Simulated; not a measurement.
Consider the substitution at a C–O bond: `C#COC(=O)C=C` + NH₃ → `C=CC(N)=O` + `C#CO`.

Computed with an electronic-structure code on PBE0-D4/def2-TZVP structures; ΔE is electronic, products minus reactants. CCSD(T)/CBS adds triple-zeta CCSD(T) − MP2 to the extrapolated MP2 energy (def2 sets, frozen cores). This one scheme is used for every species. Functionals use def2-TZVPP. B3LYP here is the variant with VWN-RPA as its local correlation; programs differ in this. One conformer a species, not always the lowest.

`C#COC(=O)C=C`:

```xyz
11

C    -0.361    0.015   -3.143
C    -0.321   -0.075   -1.951
O    -0.342   -0.230   -0.659
C     0.578    0.497    0.093
O     1.363    1.238   -0.405
C     0.436    0.221    1.527
C    -0.453   -0.614    2.049
H    -0.384    0.106   -4.201
H     1.138    0.773    2.140
H    -1.152   -1.161    1.429
H    -0.503   -0.771    3.120
```

NH₃:

Z-matrix (Å, degrees):
```
N
H 1 1.013
H 1 1.013 2 107.1
H 1 1.013 2 107.1 3 -114.5
```

`C=CC(N)=O`:

Z-matrix (Å, degrees):
```
C
C 1 1.324
H 1 1.083 2 121.9
H 1 1.085 2 119.5 3 -180.0
C 2 1.490 1 120.4 3 -180.0
H 2 1.087 1 121.1 3 0.0
O 5 1.214 2 123.2 1 -0.0
N 5 1.358 2 114.4 1 180.0
H 8 1.003 5 122.2 2 0.1
H 8 1.005 5 118.5 2 180.0
```

`C#CO`:

Cartesian coordinates in Å:
```
C 0.599 -0.764 -0.544
C -0.128 0.074 -0.093
O -0.954 0.987 0.329
H 1.247 -1.507 -0.939
H -0.764 1.210 1.247
```

```
          level  ΔE (kJ/mol)
          B3LYP        -26.2
CCSD/def2-TZVPP        -20.6
  HF/def2-QZVPP        -28.4
 CCSD/CBS(def2)        -22.4
```

(1) What does CCSD(T)/CBS give? (Estimate.)

Largest T1 diagnostic among the species: 0.015.

## Answers

(1) The program gave: -19.7 kJ/mol. The listed levels differ from it by -6.5, -0.9, -8.7, -2.7 kJ/mol.

From PBE to PBE0 (25 % exact exchange), in def2-TZVPP and without D4, ΔE moves by −3.9 kJ/mol. In def2-TZVPP, CCSD(T) changes the Hartree–Fock value by +11.2 kJ/mol (the triples alone add +2.7 kJ/mol) and MP2 changes it by +10.5 kJ/mol.

CCSD(T)/CBS has its own doubt, a few kJ/mol and more with outer-core shells, so smaller differences from it don't rank the levels.

Wall-clock times of runs on species here (4 to 11 atoms): PBE0-D4/def2-TZVPP single point (4 runs), 0.45 to 2.2 s each on 2 to 4 threads; PBE0-D4/def2-TZVP relaxation (4 runs), 2.4 to 26 s each on 2 to 4 threads; PBE0-D4/def2-TZVP vibrational analysis (3 runs), 7.5 s to 1.8 min each on 2 to 4 threads; CCSD(T)/def2-QZVPP single point (2 runs), 10 to 33 s each on 2 to 4 threads; MP2/def2-QZVPP single point (2 runs), 22 to 30 s each on 4 threads; CCSD(T)/def2-TZVPP single point (4 runs), 1.6 s to 2.7 min each on 2 to 4 threads. They ran on various AMD EPYC, Arm Neoverse and Intel Xeon processors. The hosts were shared, so the times are rough. The program was a development build.
